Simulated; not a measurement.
Cu(NCMe)Cl (C2H3ClCuN), relaxed as a singlet with RKS B3LYP-D4/def2-SVP, starting from the GFN2-xTB geometry. Force threshold 0.02 eV/Å.

Start:

Cartesian coordinates in Å:
```
Cu 0.589 -2.322 1.048
N 0.205 -0.786 0.351
C -0.057 0.238 -0.110
C -0.379 1.504 -0.677
H -0.039 2.300 -0.014
H -1.459 1.583 -0.809
H 0.110 1.607 -1.645
Cl 1.031 -4.124 1.856
```

Estimate the energy that the relaxation releases and the steps that it takes.

0.19 eV, in 6 steps; 11 s on 4 threads of Arm Neoverse V2 on a shared host. No frequencies were taken in this run, so the end may be a saddle point.

Does the start keep its bonding and symmetry?

By distances, no bond broke or formed. The bond that changes most is Cu1–N2, from 1.73 to 1.85 Å (atoms count from 1). Point group C3v at the start, C3v at the end, both within 0.05 Å.

Predict the relaxed structure.


Cartesian coordinates in Å:
```
Cu 0.609 -2.416 1.087
N 0.195 -0.769 0.345
C -0.064 0.260 -0.117
C -0.391 1.551 -0.698
H -0.049 2.360 -0.034
H -1.479 1.638 -0.835
H 0.102 1.660 -1.676
Cl 1.076 -4.286 1.929
```
Bond lengths: 1 × Cu–N 1.85 Å; 1 × Cl–Cu 2.10 Å; 1 × C–N 1.16 Å; 1 × C–C 1.45 Å; 3 × C–H 1.10 Å.
